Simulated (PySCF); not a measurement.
CH, charge +1, singlet, at a GFN2-xTB geometry (a state made from the parent by changing its charge); CCSD/6-31G* in PySCF.

The PySCF input:
```python
from pyscf import gto, scf, cc

mol = gto.M(
    atom='''
C    -0.000000   -0.000000   -0.171462
H     0.000000    0.000000    1.028772
''',
    basis='6-31g*',
    charge=1,
    spin=0,
    verbose=4,
)

mf = scf.RHF(mol)
mf.kernel()

mycc = cc.CCSD(mf)
mycc.kernel()
print('E(CCSD) = %.10f' % mycc.e_tot)
```

The log (banner, timings and long lists left out):

```
PySCF version 2.14.0

[INPUT] verbose = 4
[INPUT] num. atoms = 2
[INPUT] num. electrons = 6
[INPUT] charge = 1
[INPUT] spin (= nelec alpha-beta = 2S) = 0
[INPUT] symmetry False subgroup None
[INPUT] Mole.unit = angstrom
[INPUT] Symbol           X                Y                Z      unit          X                Y                Z       unit  Magmom
[INPUT]  1 C      0.000000000000   0.000000000000  -0.171462000000 AA    0.000000000000   0.000000000000  -0.324016220770 Bohr   0.0
[INPUT]  2 H      0.000000000000   0.000000000000   1.028772000000 AA    0.000000000000   0.000000000000   1.944097324621 Bohr   0.0

nuclear repulsion = 2.64537020740956
number of shells = 8
number of NR pGTOs = 31
number of NR cGTOs = 16
basis = 6-31g*
ecp = {}

******** <class 'pyscf.scf.hf.RHF'> ********
method = RHF
initial guess = minao
damping factor = 0
level_shift factor = 0
DIIS = <class 'pyscf.scf.diis.CDIIS'>
diis_start_cycle = 1
diis_space = 8
diis_damp = 0
SCF conv_tol = 1e-09
SCF conv_tol_grad = None
SCF max_cycles = 50
direct_scf = True
direct_scf_tol = 1e-13
Set gradient conv threshold to 3.16228e-05
Initial guess from minao.
init E= -37.866322134345
  HOMO = -0.257349333643178  LUMO = -0.0542584924985521  gap/eV = 5.52638
cycle= 1 E= -37.8017580841395  delta_E= 0.0646  |g|= 0.453  |ddm|= 1.16
  HOMO = -0.932133978182991  LUMO = -0.446296555615426  gap/eV = 13.22031
cycle= 2 E= -37.8885948384039  delta_E= -0.0868  |g|= 0.0624  |ddm|= 0.75
  HOMO = -0.863937855957841  LUMO = -0.328953506407424  gap/eV = 14.55767
cycle= 3 E= -37.8900237493173  delta_E= -0.00143  |g|= 0.0168  |ddm|= 0.0894
  HOMO = -0.863943530851079  LUMO = -0.325890535899465  gap/eV = 14.64117
cycle= 4 E= -37.8901948478701  delta_E= -0.000171  |g|= 0.00236  |ddm|= 0.0355
  HOMO = -0.863947902434028  LUMO = -0.32568691220229  gap/eV = 14.64683
cycle= 5 E= -37.890198706091  delta_E= -3.86e-06  |g|= 0.000151  |ddm|= 0.00547
  HOMO = -0.863982099509217  LUMO = -0.325668396569844  gap/eV = 14.64826
cycle= 6 E= -37.8901987170101  delta_E= -1.09e-08  |g|= 1.31e-05  |ddm|= 0.000386
  HOMO = -0.863983116368618  LUMO = -0.325672461047035  gap/eV = 14.64818
cycle= 7 E= -37.8901987170755  delta_E= -6.54e-11  |g|= 7.49e-07  |ddm|= 3.9e-05
  HOMO = -0.863983011422658  LUMO = -0.325672113803304  gap/eV = 14.64819
Extra cycle  E= -37.8901987170757  delta_E= -1.78e-13  |g|= 1.66e-07  |ddm|= 1.67e-06
converged SCF energy = -37.8901987170757

******** <class 'pyscf.cc.ccsd.CCSD'> ********
CC2 = 0
CCSD nocc = 3, nmo = 16
max_cycle = 50
direct = 0
conv_tol = 1e-07
conv_tol_normt = 1e-05
diis_space = 6
diis_start_cycle = 0
diis_start_energy_diff = 1e+09
Init t2, MP2 energy = -37.9581919643149  E_corr(MP2) -0.0679932472392532
Init E_corr(CCSD) = -0.067993247239262
cycle = 1  E_corr(CCSD) = -0.0855580326322246  dE = -0.0175647854  norm(t1,t2) = 0.0521766
cycle = 2  E_corr(CCSD) = -0.0918801288934179  dE = -0.00632209626  norm(t1,t2) = 0.0278136
cycle = 3  E_corr(CCSD) = -0.0982799622500821  dE = -0.00639983336  norm(t1,t2) = 0.016492
cycle = 4  E_corr(CCSD) = -0.0980042356164537  dE = 0.000275726634  norm(t1,t2) = 0.00377659
cycle = 5  E_corr(CCSD) = -0.0981234659784789  dE = -0.000119230362  norm(t1,t2) = 0.00134747
cycle = 6  E_corr(CCSD) = -0.0980506437388394  dE = 7.28222396e-05  norm(t1,t2) = 0.00032375
cycle = 7  E_corr(CCSD) = -0.0980534157922225  dE = -2.77205338e-06  norm(t1,t2) = 6.91136e-05
cycle = 8  E_corr(CCSD) = -0.0980560175251757  dE = -2.60173295e-06  norm(t1,t2) = 1.16185e-05
cycle = 9  E_corr(CCSD) = -0.0980559298591561  dE = 8.76660197e-08  norm(t1,t2) = 2.1324e-06
CCSD converged
E(CCSD) = -37.98825464693483  E_corr = -0.09805592985915608
E(CCSD) = -37.9882546469
```
